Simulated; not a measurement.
Two isomers of C2H8O2Si: A = `CC(O)[SiH2]O`, B = `CO[SiH2]CO`.

Isolated molecules relaxed with PBE0-D4/def2-TZVP; ΔE leaves out vibrations. CCSD(T)/CBS adds triple-zeta CCSD(T) − MP2 to the extrapolated MP2 energy (def2 sets, frozen cores). Functionals use def2-TZVPP. One conformer a species, not always the lowest.

A:

```xyz
13

C     0.3535    1.5202   -0.2868
C     0.2174    0.0650   -0.6764
O    -1.1092   -0.1087   -1.2143
Si    0.3396   -1.1234    0.7908
O    -0.8806   -0.7842    1.8442
H     0.1705    2.1653   -1.1498
H     1.3582    1.7223    0.0915
H    -0.3622    1.7862    0.4946
H     0.9659   -0.1690   -1.4467
H    -1.1459   -0.9571   -1.6643
H     1.6074   -1.0112    1.5555
H     0.2101   -2.5057    0.2373
H    -1.7247   -0.5997    1.4244
```

B:

```xyz
13

C     0.922   -1.699   -0.248
O    -0.092   -0.943   -0.870
Si   -1.146    0.002   -0.019
C    -0.224    1.543    0.543
O     0.449    2.165   -0.544
H     1.418   -2.300   -1.012
H     0.511   -2.373    0.512
H     1.674   -1.058    0.228
H    -1.680   -0.742    1.160
H    -2.228    0.344   -0.972
H    -0.928    2.276    0.949
H     0.475    1.306    1.360
H     0.848    1.479   -1.087
```

Which is lower in electronic energy at CCSD(T)/CBS, and by how much? (Best estimate.)

The program gave: A, by 16.3 kcal/mol.

Give E(B) − E(A) in kcal/mol with CCSD(T)/def2-TZVPP, HF/def2-TZVPP, B2PLYP, r2SCAN-D4, BLYP-D4, MP2/def2-TZVPP, PBE-D4. (Estimate.)

The program gave: CCSD(T)/def2-TZVPP 15.8, HF/def2-TZVPP 12.7, B2PLYP 14.8, r2SCAN-D4 15.7, BLYP-D4 13.7, MP2/def2-TZVPP 17.2, PBE-D4 15.1. None reverses the order clearly.

Does the order hold for the free energy at 298.15 K (harmonic terms from PBE0-D4)? (Best estimate.)

The calculation gave: Yes: G(B) − G(A) = +15.7 kcal/mol, for one conformer each. Modes under 60 cm⁻¹, often nearly free rotors, make the harmonic entropy too high.

Largest T1 diagnostic: 0.011.

From BLYP to BHLYP (50 % exact exchange), in def2-TZVPP and without D4, E(B) − E(A) moves by +0.8 kcal/mol. In def2-TZVPP, CCSD(T) changes the Hartree–Fock value by +3.1 kcal/mol (the triples alone add +0.3 kcal/mol) and MP2 changes it by +4.5 kcal/mol.

Wall-clock times of runs on species here (13 atoms): BLYP-D4/def2-TZVPP single point (2 runs), 2.1 to 2.5 s each; PBE-D4/def2-TZVPP single point (2 runs), 2.4 to 3 s each; PBE0-D4/def2-TZVPP single point (2 runs), 2.7 to 3.3 s each; PBE0-D4/def2-TZVP relaxation (2 runs), 37 to 52 s each; PBE0-D4/def2-TZVP vibrational analysis (2 runs), 2.6 to 3 min each; CCSD(T)/def2-TZVPP single point (2 runs), 3.2 to 3.9 min each. They ran on 4 threads of Arm Neoverse V1 or Arm Neoverse V2. The hosts were shared, and the program was a development build.
